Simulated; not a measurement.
The same ligand exchange along the group B, Ga, In.

Program: an electronic-structure code. Geometries: PBE0-D4/def2-TZVP. ΔE: electronic, gas phase. CCSD(T)/CBS adds triple-zeta CCSD(T) − MP2 to the extrapolated MP2 energy (def2 sets, frozen cores). This one scheme is used for every species. DFT in def2-TZVPP. Elements past krypton have def2 core potentials. For Ga, In outer-core shells are correlated without core-valence functions, which leaves a few kJ/mol of doubt a bond. Scalar relativity is left out up to krypton. Each species was taken in one conformer, which may not be the lowest.

```json
{"reaction": "`CCB(F)F` + H₂S → `CCB(F)S` + H–F", "B97M-V (kJ/mol)": "90", "CCSD/CBS(def2) (kJ/mol)": "85", "ωB97X-V (kJ/mol)": "87"}
{"reaction": "`C[CH2][Ga]([F])[F]` + H₂S → `C[CH2][Ga]([F])[SH]` + H–F", "B97M-V (kJ/mol)": "4", "CCSD/CBS(def2) (kJ/mol)": "-6", "ωB97X-V (kJ/mol)": "4"}
{"reaction": "`C[CH2][In]([F])[F]` + H₂S → `C[CH2][In]([F])[SH]` + H–F", "B97M-V (kJ/mol)": "-19", "CCSD/CBS(def2) (kJ/mol)": "-31", "ωB97X-V (kJ/mol)": "-21"}
```

(1) Give the CCSD(T)/CBS values in the same order. (Best estimate.)

Largest T1 diagnostic: 0.015, for `C[CH2][In]([F])[F]`.

Answers

(1) Computed: 80, -9, -32 kJ/mol.

Wall-clock times of runs on species here (2 to 11 atoms): PBE0-D4/def2-TZVPP single point (8 runs), 0.15 to 7 s each; CCSD(T)/def2-TZVPP single point (8 runs), 0.25 s to 9.9 min each. They ran on 2 to 4 threads of Arm Neoverse V1 or Arm Neoverse V2 (where recorded). Some hosts were shared with other jobs. The program was a development build.
